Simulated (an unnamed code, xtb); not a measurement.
# Two structures of C3H11Si2+

We compare I, `C[Si+](C)C[SiH3]`, a singlet, with II, a singlet given by its coordinates. Both are isolated ions in the gas phase, relaxed with PBE0-D3(BJ)/def2-SVP; the shapes shown needn't be the lowest conformers.

I (Å):

```xyz
16

C    -0.4907   -2.8317   -2.5977
C    -1.5445   -3.3592    0.3310
C    -1.1890   -0.4002   -0.7017
Si   -1.1053   -2.1799   -1.0002
Si    0.4972    0.3207   -0.0568
H    -1.1199   -3.6694   -2.9427
H     0.5217   -3.2494   -2.4409
H    -0.4338   -2.0622   -3.3802
H    -0.9301   -4.2719    0.2890
H    -2.5959   -3.6716    0.1803
H    -1.4765   -2.9011    1.3289
H    -1.9362   -0.1588    0.0733
H    -1.4152    0.1524   -1.6295
H     1.5273    0.0524   -1.0979
H     0.8393   -0.3971    1.2024
H     0.2747    1.7714    0.1618
```

II (Å):

```xyz
16

C    -0.3795   -0.9154   -2.1934
C     0.1737   -3.5460   -0.5020
C    -2.5847   -1.9441   -0.1522
Si   -0.8617   -2.0503   -0.7976
Si    0.4009    0.1358   -0.8548
H     0.3391   -1.3326   -2.9132
H    -1.2159   -0.4294   -2.7159
H     1.2306   -3.3719   -0.7515
H    -0.1986   -4.3549   -1.1543
H     0.0966   -3.8887    0.5406
H    -3.2233   -2.5981   -0.7710
H    -2.9869   -0.9224   -0.2164
H    -2.6467   -2.2959    0.8883
H     1.8724    0.0866   -0.7081
H    -0.0604   -0.9120    0.3080
H    -0.3165    1.3583   -0.4305
```

Close contacts (Å): C1–Si4 1.86, C1–Si5 1.87, C2–Si4 1.84, C3–Si4 1.84, Si4–Si5 2.53, C1–H6 1.10, C1–H7 1.10, C2–H8 1.10, C2–H9 1.10, C2–H10 1.10, C3–H11 1.10, C3–H12 1.10, C3–H13 1.10, Si4–H15 1.78, Si5–H14 1.48, Si5–H15 1.63, Si5–H16 1.48.

Estimate E(II) − E(I) at the level CCSD(T)/def2-SVP + ΔMP2/def2-TZVPP.

Calculated at CCSD(T)/def2-SVP + ΔMP2/def2-TZVPP: E(II) − E(I) = −5.3 kcal/mol, so structure II lies lower.

How the difference moves with the method:

```csv
level,geometry,E(II) − E(I) (kcal/mol),departure from the last row (kcal/mol),"job, with rough time for the two"
PBE0-D3(BJ)/def2-SVP,PBE0-D3(BJ)/def2-SVP,−5.7,−0.3,"optimisation, 88 s"
HF/def2-SVP,PBE0-D3(BJ)/def2-SVP,+1.0,+6.4,part of the CCSD(T) run
MP2/def2-SVP,PBE0-D3(BJ)/def2-SVP,−4.0,+1.3,part of the CCSD(T) run
CCSD(T)/def2-SVP,PBE0-D3(BJ)/def2-SVP,−4.0,+1.3,single point
CCSD(T)/def2-SVP + ΔMP2/def2-TZVPP,PBE0-D3(BJ)/def2-SVP,−5.3,,"single point, 53 s"
```

HF/def2-SVP puts the two in the other order. The largest departure from CCSD(T)/def2-SVP + ΔMP2/def2-TZVPP is that of HF/def2-SVP, 6.4 kcal/mol. Levels run at GFN2-xTB geometries aren't shown. The last row adds to CCSD(T) the change of the MP2 difference between the two basis sets, here −1.3 kcal/mol.

With harmonic frequencies from PBE0-D3(BJ)/def2-SVP (ideal gas, rigid rotor, one conformer each, 298.15 K, 1 atm): on the last row, ΔE + ΔZPE = −4.3 kcal/mol. A mode under 50 cm⁻¹ makes harmonic enthalpies and free energies unreliable, so none is given.

The correlated steps freeze 13 core orbitals. Programs: unnamed code; the last row on 2 threads of Arm Neoverse V2 on a shared host.

Cost: 12 timed runs behind this (inputs of 16 atoms), on 2 threads of Arm Neoverse V2. The machines were shared with other jobs. The unnamed code was a development build.
